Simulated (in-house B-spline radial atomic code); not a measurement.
The outermost shell (largest non-relativistic mean radius) with and without relativity; Dirac values are averaged over j. Computed with a radial B-spline atomic code at the basis-set limit: non-relativistic Hartree-Fock and Dirac-Hartree-Fock, averages of the configuration (point nuclei without relativity, finite nuclei with it).

For ions that NIST doesn't list, the configuration is carried over from the isoelectronic series.

| ion | configuration | outermost shell | radius non-relativistic (bohr) | radius Dirac (bohr) | radius change (%) | level non-relativistic (eV) | level Dirac (eV) | spin-orbit splitting (eV) |
| --- | --- | --- | --- | --- | --- | --- | --- | --- |
| Cu+ | [Ar] 3d10 | 3d | 0.97763 | 0.98284 | 0.53254 | -22.045 | -21.846 | 0.36019 |
| Ag+ | [Kr] 4d10 | 4d | 1.3546 | 1.3671 | 0.92266 | -22.458 | -22.038 | 0.66192 |
| Au+ | [Xe] 4f14 5d10 | 5d | 1.5251 | 1.553 | 1.8276 | -21.788 | -20.849 | 1.7613 |
| Rg+ | [Rn] 5f14 6d9 7s1 | 7s | 3.3524 | 2.4506 | -26.901 | -13.058 | -20.358 | - |

Time and hardware: 8 timed runs behind this took 0.05 to 3.8 s of wall time each (median 0.86 s), on one thread (processor not recorded).
